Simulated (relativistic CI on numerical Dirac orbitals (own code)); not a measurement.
**Inner-shell lines of Og¹⁰⁵⁺**

Method of calculation: Dirac-Coulomb-Breit CI, separate exchange-only KLI orbitals for each configuration, model QED (radiative potential, 1s self-energy scaled to tabulated hydrogen-like ionisation energies up to Z = 110 and extrapolated), valence Slater integrals scaled by 0.85 (own radial code, finite nucleus).

Configurations in the expansion (outside the closed core 1s2 2s2): 2p6 3s2 3p, 2p5 3s2 3p 3d, 2p5 3s2 3p 4s, 2p5 3s2 3p 4d, 2p5 3s 3p2 4s, 2p6 3s 3p2. Levels of other configurations are missing.

The table holds the strongest lines. The upper levels have an inner-shell vacancy. Auger decay, open to those above the ionisation limit, is not computed, and radiative decays to configurations outside the model are missing too. Absolute energies can be off by a few tenths of a per cent, and at this charge the scaling can make term splittings too narrow, so close lines can change order. LS names give the leading component, which can be well under half, for lower levels too. Brackets number the levels in order of energy.

```
 E (eV)                       Upper                   Lower   A (s⁻¹)  gA (s⁻¹)
25010.6   2p5 3s2 3p 3d 2P_1/2 [24]  2p6 3s2 3p 2P°_1/2 [1]  1.87e+16  3.74e+16
25014.8   2p5 3s2 3p 3d 2D_5/2 [47]  2p6 3s2 3p 2P°_3/2 [3]  7.10e+15  4.26e+16
25019.1   2p5 3s2 3p 3d 2D_3/2 [25]  2p6 3s2 3p 2P°_1/2 [1]  1.84e+16  7.38e+16
25044.2   2p5 3s2 3p 3d 2D_5/2 [49]  2p6 3s2 3p 2P°_3/2 [3]  9.41e+15  5.65e+16
25048.7   2p5 3s2 3p 3d 2P_3/2 [50]  2p6 3s2 3p 2P°_3/2 [3]  1.73e+16  6.91e+16
25052.7   2p5 3s2 3p 3d 2S_1/2 [51]  2p6 3s2 3p 2P°_3/2 [3]  1.67e+16  3.35e+16
32707.9   2p5 3s2 3p 4d 2P_1/2 [74]  2p6 3s2 3p 2P°_1/2 [1]  6.42e+15  1.28e+16
32711.2   2p5 3s2 3p 4d 2D_3/2 [75]  2p6 3s2 3p 2P°_1/2 [1]  6.28e+15  2.51e+16
32741.2  2p5 3s2 3p 4d 2D_5/2 [127]  2p6 3s2 3p 2P°_3/2 [3]  2.64e+15  1.58e+16
32746.6  2p5 3s2 3p 4d 2P_3/2 [128]  2p6 3s2 3p 2P°_3/2 [3]  3.94e+15  1.57e+16
32762.7  2p5 3s2 3p 4d 2D_5/2 [133]  2p6 3s2 3p 2P°_3/2 [3]  2.67e+15  1.60e+16
39132.3  2p5 3s2 3p 3d 2D_3/2 [147]  2p6 3s2 3p 2P°_1/2 [1]  1.06e+16  4.25e+16
39167.5  2p5 3s2 3p 3d 2P_1/2 [154]  2p6 3s2 3p 2P°_1/2 [1]  1.35e+16  2.69e+16
39196.2  2p5 3s2 3p 3d 2P_3/2 [167]  2p6 3s2 3p 2P°_3/2 [3]  1.13e+16  4.52e+16
39204.7  2p5 3s2 3p 3d 2D_5/2 [168]  2p6 3s2 3p 2P°_3/2 [3]  1.28e+16  7.70e+16
39205.5  2p5 3s2 3p 3d 4P_1/2 [169]  2p6 3s2 3p 2P°_3/2 [3]  1.35e+16  2.70e+16
39254.4  2p5 3s2 3p 3d 2D_3/2 [158]  2p6 3s2 3p 2P°_1/2 [1]  2.81e+15  1.13e+16
47272.4  2p5 3s2 3p 4d 2D_3/2 [185]  2p6 3s2 3p 2P°_1/2 [1]  3.43e+15  1.37e+16
47352.1  2p5 3s2 3p 4d 2P_3/2 [214]  2p6 3s2 3p 2P°_3/2 [3]  4.49e+15  1.80e+16
47358.5  2p5 3s2 3p 4d 2D_5/2 [216]  2p6 3s2 3p 2P°_3/2 [3]  5.06e+15  3.04e+16
```

The calculation behind this took 0.5 s (wall time) on one thread (processor not recorded).
